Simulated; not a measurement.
The numbers below are computed, except where a source is named.
Correlation energies from several functionals, in hartree. Species: Ar3+ [Ne] 3s2 3p3; Cn [Rn] 5f14 6d10 7s2; Hs+ [Rn] 5f14 6d5 7s2; Hg78+ [He]. Level of theory: non-relativistic Kohn-Sham, LDA (Slater exchange, Perdew-Wang correlation), spin-polarised, spherical densities, point nucleus (a radial shooting solver on a logarithmic mesh with Libxc functionals). Every spin shell is full or empty, so the densities are truly spherical. Functionals are evaluated on that one density, not self-consistently.

functional      Ar3+       Cn      Hs+      Hg78+
PW92         -1.2297  -12.205  -11.620   -0.32555
PZ           -1.2231  -12.223  -11.631   -0.32746
Wigner      -0.71148  -6.0873  -5.7303   -0.11238
PW91        -0.62542  -7.9240  -7.5081  -0.080547
AM05         -1.1154  -11.581  -11.022   -0.28350
OP (B88)    -0.59362  -6.1751  -5.8529  -0.083996
TPSS        -0.56981  -7.4146  -7.0165  -0.049209
SCAN        -0.56442  -7.4783  -7.0953  -0.045992

Run times: 4 timed runs behind this needed 0.04 to 0.28 s of wall time each, on one thread (processor not recorded).
